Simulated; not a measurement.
Reactions of `CS[SiH](O)F`.

Computed with an electronic-structure code on PBE0-D4/def2-TZVP structures; ΔE is electronic, products minus reactants. CBS: MP2 limit from def2 TZ/QZ plus the TZ coupled-cluster correction, frozen cores. This one scheme is used for every species. DFT in def2-TZVPP. def2 core potentials past Kr. For Ge, In, Mg outer-core shells are correlated without core-valence functions, which leaves a few kJ/mol of doubt a bond. Scalar relativity is left out up to krypton. Each species was taken in one conformer, which may not be the lowest.

```json
{"reaction": "`CS[SiH](O)F` + `F[SiH]([SiH3])S` → `CS[SiH](F)[SiH3]` + `O[SiH](F)S`", "CCSD(T)/CBS(def2) (kJ/mol)": "?"}
{"reaction": "`CS[SiH](O)F` + `ClC1C=C1` → `CS[SiH2]O` + `FC1=CC1Cl`", "CCSD(T)/CBS(def2) (kJ/mol)": "?"}
{"reaction": "`CS[SiH](O)F` + `CN[SiH](C)O` → `C[Si@H](O)N[Si@@H](O)F` + `CSC`", "CCSD(T)/CBS(def2) (kJ/mol)": "-62"}
{"reaction": "`CS[SiH](O)F` + `NC1(F)CC1` → `CS[SiH](N)O` + `FC1(F)CC1`", "CCSD(T)/CBS(def2) (kJ/mol)": "?"}
{"reaction": "`CS[SiH](O)F` + `C[O][Mg][SH]` → `CO[SiH](F)SC` + `[OH][Mg][SH]`", "CCSD(T)/CBS(def2) (kJ/mol)": "-3"}
{"reaction": "`CS[SiH](O)F` + `N[SiH3]` → `O[SiH](F)N[SiH3]` + CH₃SH", "CCSD(T)/CBS(def2) (kJ/mol)": "-19"}
{"reaction": "`CS[SiH](O)F` + `C[N]([GeH3])[InH2]` → `C[N]([GeH3])[SiH](O)F` + `C[S][InH2]`", "CCSD(T)/CBS(def2) (kJ/mol)": "-78"}
{"reaction": "`CS[SiH](O)F` + `N[SiH](O)F` → `O[Si@@H](F)N[Si@@H](O)F` + CH₃SH", "CCSD(T)/CBS(def2) (kJ/mol)": "-19"}
{"reaction": "`CS[SiH](O)F` + `N[SiH](N)[SiH3]` → `CN[SiH](N)[SiH3]` + `O[SiH](F)S`", "CCSD(T)/CBS(def2) (kJ/mol)": "29"}
{"reaction": "`CS[SiH](O)F` + `[NH2][GeH3]` → `O[SiH](F)[NH][GeH3]` + CH₃SH", "CCSD(T)/CBS(def2) (kJ/mol)": "-21"}
```

**Question.** Fill in the missing values. (Best estimate.)

**Answer.** The program gave: `CS[SiH](O)F` + `F[SiH]([SiH3])S` → `CS[SiH](F)[SiH3]` + `O[SiH](F)S`: -0.1 kJ/mol; `CS[SiH](O)F` + `ClC1C=C1` → `CS[SiH2]O` + `FC1=CC1Cl`: +256.4 kJ/mol; `CS[SiH](O)F` + `NC1(F)CC1` → `CS[SiH](N)O` + `FC1(F)CC1`: +119.9 kJ/mol.

Largest T1 diagnostic: 0.015, for `C[N]([GeH3])[InH2]`.

Wall times of runs on species here (5 to 15 atoms): PBE0-D4/def2-TZVPP single point (28 runs), 0.35 to 12 s each on 2 to 4 threads, plus one NVIDIA H100 GPU for 6 of the runs; PBE0-D4/def2-TZVP vibrational analysis (18 runs), 7.5 s to 3.7 min each on 2 to 4 threads, plus one NVIDIA H100 GPU for 2 of the runs. They ran on various AMD EPYC, Arm Neoverse and Intel Xeon processors (where recorded). Some hosts and some GPUs were shared, and the program was a development build.
